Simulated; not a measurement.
Geometry (Å), basis def2-TZVPD:
```xyz
7

P      1.05372    -0.04560     0.53337
P     -0.95160     0.07206    -0.38133
H      1.62055     0.60298    -0.59472
H      1.23149    -1.35162     0.00683
H     -1.85932    -0.71481     0.33748
H     -1.44212     1.38117    -0.30758
H     -1.08244    -0.31469    -1.72261
```

Output of a run of the program:

```
Functional definition: wB97X
integrals: 0.07 GiB planned
805 factors; their error is unknown
integrals: 0.10 GiB planned
320 factors; integrals over basis functions are off by at most 7.3e-6 eV
mean field: 0.79 GiB planned
mean field evaluation 1: about -18655.2083 eV, gradient 8.9e0 eV
mean field evaluation 2: about -18655.8121 eV, gradient 5.0e0 eV
mean field evaluation 4: about -18655.9676 eV, gradient 4.4e-1 eV
mean field evaluation 8: about -18655.9789 eV, gradient 9.7e-2 eV
mean field evaluation 16: about -18656.0008 eV, gradient 2.3e-3 eV
mean field evaluation 32: about -18655.8992 eV, gradient 1.8e0 eV
mean field -18656.00079066 eV, -685.5953835652 hartree, gradient 1.1e-5 eV, S^2 0.758956; 5 other end points of the search recorded, 0 dependent functions left out
reference -18656.00078236 eV, -685.5953832603 hartree; 18, 17 occupied and 113, 114 virtual orbitals, 805 factors
Total energy: -18656.00078236 eV, -685.5953832603 hartree
```

Question: Write an input that produces this run.

Answer: One answer among several that fit: 
Input:
```yaml
crystal:
  periodic: [false, false, false]
  atoms:
    - {symbol: P, position_ang: [1.05371992, -0.04559710, 0.53336622]}
    - {symbol: P, position_ang: [-0.95159722, 0.07206098, -0.38132630]}
    - {symbol: H, position_ang: [1.62055299, 0.60298414, -0.59471627]}
    - {symbol: H, position_ang: [1.23148554, -1.35161609, 0.00682918]}
    - {symbol: H, position_ang: [-1.85932400, -0.71480818, 0.33747934]}
    - {symbol: H, position_ang: [-1.44211500, 1.38116975, -0.30757635]}
    - {symbol: H, position_ang: [-1.08243994, -0.31468783, -1.72261470]}
basis:
  gaussian:
    orbitals: def2-TZVPD
hamiltonian:
  xc: {name: wB97X}
magnetization: {spin_polarized: true, initial_magnetization: 1}
```

This state (charge 0, doublet) is run at the relaxed geometry of the species with charge 1 and multiplicity 1.
